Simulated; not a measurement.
Reactions of BFGeH₅NO, SMILES `NB(F)[O][GeH3]`.

Calculated with an electronic-structure code (gas phase, PBE0-D4/def2-TZVP geometries, no zero-point term in ΔE). CCSD(T)/CBS adds triple-zeta CCSD(T) − MP2 to the extrapolated MP2 energy (def2 sets, frozen cores). This one scheme is used for every species. DFT in def2-TZVPP. Elements past krypton have def2 core potentials. For Ge, Te outer-core shells are correlated without core-valence functions, which leaves a few kJ/mol of doubt a bond. Scalar relativity is left out up to krypton. One conformer a species, not always the lowest.

```tsv
reaction	PBE0-D4 (kJ/mol)	r2SCAN-D4 (kJ/mol)	CCSD(T)/CBS(def2) (kJ/mol)
`NB(F)[O][GeH3]` + `FC(F)(F)[SiH3]` → `NB(F)[SiH3]` + `FC(F)(F)[O][GeH3]`	112	119	127
`NB(F)[O][GeH3]` + H₂ → `FB[O][GeH3]` + NH₃	84	89	82
`NB(F)[O][GeH3]` + H₂ → `NBF` + `[OH][GeH3]`	103	111	106
`NB(F)[O][GeH3]` + `[NH2][GeH2][F]` → `[F][GeH2][NH][GeH3]` + `NB(O)F`	27	32	26
`NB(F)[O][GeH3]` + `OC(O)O` → `OC(O)[O][GeH3]` + `NB(O)F`	10	9	9
`NB(F)[O][GeH3]` + CH₃SH → `CSB(N)F` + `[OH][GeH3]`	65	67	71
`NB(F)[O][GeH3]` → `N[BH][GeH]([OH])[F]`	175	179	174
`NB(F)[O][GeH3]` → `OB(F)[NH][GeH3]`	21	25	21
`NB(F)[O][GeH3]` → `NB(O)F` + `[GeH2]`	206	218	205
`NB(F)[O][GeH3]` + `FC[TeH]` → `NB(F)F` + `[GeH3][O]C[TeH]`	-15	-13	-17
```

Largest T1 diagnostic: 0.013, for `N[BH][GeH]([OH])[F]`.

Wall-clock times of runs on species here: PBE0-D4/def2-TZVP vibrational analysis (16 runs), 0.15 s to 3.1 min each. They ran on 2 to 4 threads of various AMD EPYC, Arm Neoverse and Intel Xeon processors (where recorded), plus one NVIDIA H100 GPU for one of the runs. Some shared hosts and GPUs; development build.
